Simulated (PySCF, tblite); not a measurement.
Rigid-rotor lines calculated for a species of formula C3H7NSi2 (commonest isotopes; PBE0/pcSseg-1 in PySCF (dipole) on a GFN2-xTB geometry, gas phase), labelled J(Ka,Kc):

```csv
transition,MHz
"2(0,2) ← 1(0,1)",4789.4
"1(1,1) ← 0(0,0)",4266.4
"2(1,1) ← 1(1,0)",5254.9
"1(0,1) ← 0(0,0)",2424.6
"2(1,2) ← 1(1,1)",4443.7
```

**Question.** Find the rotational constants.

**Answer.** 1(0,1) ← 0(0,0) is B + C, 2(1,1) ← 1(1,0) is 3B + C and 2(1,2) ← 1(1,1) is B + 3C, so B − C is half the difference of the last two, 405.6 MHz. 1(1,1) ← 0(0,0) is A + C. A = 3256.9, B = 1415.1, C = 1009.5 MHz.

**Question.** What moments of inertia, asymmetry and inertial defect follow?

**Answer.** I = 505379 MHz·u·Å² over each constant: Ia = 155.17, Ib = 357.13, Ic = 500.61 u·Å²; κ = (2B − A − C)/(A − C) = -0.639 (asymmetric top); Δ = Ic − Ia − Ib = -11.69 u·Å².

**Question.** Which dipole components do these lines need?

**Answer.** μa and μb (a-type: ΔKa even, ΔKc odd; b-type: both odd). The calculation gives |μa| = 3.68 D, |μb| = 1.42 D, |μc| = 0.00 D.

**Question.** Predict further lines from these constants: 3(2,1) ← 2(1,2); 3(3,0) ← 3(2,1); 2(2,0) ← 2(1,1); 4(2,2) ← 3(2,1); 4(2,2) ← 4(2,3); 4(1,3) ← 4(1,4); 3(1,3) ← 2(1,2); 3(0,3) ← 2(0,2); 4(1,3) ← 4(0,4); 1(1,0) ← 1(1,1); 4(1,3) ← 3(2,2); 4(2,3) ← 3(2,2).

**Answer.** 
```csv
transition,MHz,type,branch
"1(1,0) ← 1(1,1)",406,a,Q
"4(2,2) ← 4(2,3)",825,a,Q
"4(1,3) ← 4(1,4)",4017,a,Q
"4(1,3) ← 4(0,4)",4719,b,Q
"4(1,3) ← 3(2,2)",5414,b,R
"2(2,0) ← 2(1,1)",5585,b,Q
"3(1,3) ← 2(1,2)",6631,a,R
"3(0,3) ← 2(0,2)",7043,a,R
"4(2,3) ← 3(2,2)",9652,a,R
"3(3,0) ← 3(2,1)",9972,b,Q
"4(2,2) ← 3(2,1)",10185,a,R
"3(2,1) ← 2(1,2)",14307,b,R
```

**Question.** Which structure gave them?

**Answer.** `N#C/C([SiH3])=C/[SiH3]`. Three constants can't fix a structure by themselves; this is the one that was computed:
```xyz
13
C3H7NSi2 angstrom
N     -2.364    2.545    0.059
C     -1.591    1.695    0.036
C     -0.663    0.637    0.016
Si    -1.431   -1.094    0.182
C      0.642    0.920   -0.118
Si     2.061   -0.318   -0.156
H     -0.672   -1.830    1.193
H     -1.344   -1.749   -1.125
H     -2.826   -0.932    0.588
H      0.919    1.968   -0.203
H      2.432   -0.644    1.224
H      1.651   -1.528   -0.871
H      3.181    0.329   -0.842
```

Its GFN2-xTB frequencies are all real (lowest 37 cm⁻¹). Constants of a rigid frame at the computed geometry: no zero-point averaging, no centrifugal distortion. A rigid rotor knows nothing of internal rotation, which can split or shift real lines. Quadrupole hyperfine structure (14N) is left out.

Wall time with 13 atoms in the input: PBE0/pcSseg-1 NMR shielding in PySCF, 12 s, on one thread of Arm Neoverse V2. Time covers all that its run computed. The hosts were shared with other jobs, which can slow a run.
